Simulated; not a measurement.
Co octafluoroporphyrin (C₂₀H₄CoF₈N₄). Total charge 0; doublet. Geometry PBE-D4/def2-SVP; atoms count from 1.

```xyz
37

F     2.493    3.728   -3.091
C     2.356    2.862   -2.091
C     3.243    2.524   -1.106
F     4.476    2.973   -0.888
C     2.588    1.535   -0.280
C     3.193    0.961    0.827
C     2.554    0.015    1.614
N     1.276   -0.480    1.426
C     1.088   -1.388    2.454
C    -0.049   -2.146    2.683
C    -1.167   -2.070    1.867
N    -1.315   -1.264    0.752
C    -2.586   -1.538    0.277
C    -3.190   -0.967   -0.832
C    -2.553   -0.019   -1.617
N    -1.277    0.482   -1.424
C    -1.091    1.393   -2.450
C     0.045    2.154   -2.676
C     1.164    2.076   -1.862
N     1.314    1.266   -0.750
C    -2.262    1.463   -3.294
F    -2.363    2.256   -4.358
C    -3.173    0.584   -2.775
F    -4.400    0.290   -3.198
C    -3.241   -2.527    1.103
F    -4.472   -2.982    0.881
C    -2.357   -2.858    2.093
F    -2.496   -3.723    3.096
C     2.261   -1.461    3.296
F     2.362   -2.252    4.361
C     3.174   -0.587    2.773
F     4.404   -0.298    3.191
H     4.214    1.266    1.090
H    -0.065   -2.832    3.539
H    -4.208   -1.278   -1.099
H     0.060    2.842   -3.531
Co   -0.001    0.001    0.001
```

Single mean-field runs in def2-SVP are fitted with def2-universal-jkfit.

(1) Estimate the Mulliken populations of the heavy atoms from the PBE0/def2-SVP orbitals of the program.

(2) Where does the spin sit?

(3) And the Mayer bond orders between heavy atoms (over 0.3)?

Answers

(1) 
```tsv
atom	charge (e)	spin (α − β)	d electrons
F1	-0.18	0.00	–
C2	0.22	0.00	–
C3	0.22	0.00	–
F4	-0.18	0.00	–
C5	0.08	0.00	–
C6	-0.07	0.00	–
C7	0.08	0.00	–
N8	-0.41	-0.02	–
C9	0.08	0.00	–
C10	-0.07	0.00	–
C11	0.08	0.00	–
N12	-0.41	-0.02	–
C13	0.08	0.00	–
C14	-0.07	0.00	–
C15	0.08	0.00	–
N16	-0.41	-0.02	–
C17	0.08	0.00	–
C18	-0.07	0.00	–
C19	0.08	0.00	–
N20	-0.41	-0.02	–
C21	0.22	0.00	–
F22	-0.18	0.00	–
C23	0.22	0.00	–
F24	-0.18	0.00	–
C25	0.22	0.00	–
F26	-0.18	0.00	–
C27	0.22	0.00	–
F28	-0.18	0.00	–
C29	0.22	0.00	–
F30	-0.18	0.00	–
C31	0.22	0.00	–
F32	-0.18	0.00	–
Co37	0.79	1.12	7.39
```
Mulliken values depend strongly on the basis.

(2) Summed by element: F 0.00, C -0.03, N -0.09, H 0.00, Co 1.12, of 1 unpaired in all. Largest on single atoms: Co37 1.12, N8 -0.02, N12 -0.02.

(3) N8–Co37 0.56 (1.97 Å); N12–Co37 0.56 (1.97 Å); N16–Co37 0.56 (1.97 Å); N20–Co37 0.56 (1.97 Å); F1–C2 1.14 (1.33 Å); C2–C3 1.47 (1.37 Å); C2–C19 1.10 (1.45 Å); C3–F4 1.14 (1.33 Å); C3–C5 1.10 (1.45 Å); C5–C6 1.34 (1.39 Å); C5–N20 1.22 (1.38 Å); C6–C7 1.34 (1.39 Å); C7–N8 1.22 (1.38 Å); C7–C31 1.10 (1.45 Å); N8–C9 1.22 (1.38 Å); C9–C10 1.34 (1.39 Å); C9–C29 1.10 (1.45 Å); C10–C11 1.34 (1.39 Å); C11–N12 1.22 (1.38 Å); C11–C27 1.10 (1.45 Å); N12–C13 1.22 (1.38 Å); C13–C14 1.34 (1.39 Å); C13–C25 1.10 (1.45 Å); C14–C15 1.34 (1.39 Å); C15–N16 1.22 (1.38 Å); C15–C23 1.10 (1.45 Å); N16–C17 1.22 (1.38 Å); C17–C18 1.34 (1.39 Å); C17–C21 1.10 (1.45 Å); C18–C19 1.34 (1.39 Å); C19–N20 1.22 (1.38 Å); C21–F22 1.14 (1.33 Å); C21–C23 1.47 (1.37 Å); C23–F24 1.14 (1.33 Å); C25–F26 1.14 (1.33 Å); C25–C27 1.47 (1.37 Å); C27–F28 1.14 (1.33 Å); C29–F30 1.14 (1.33 Å); C29–C31 1.47 (1.37 Å); C31–F32 1.14 (1.33 Å).
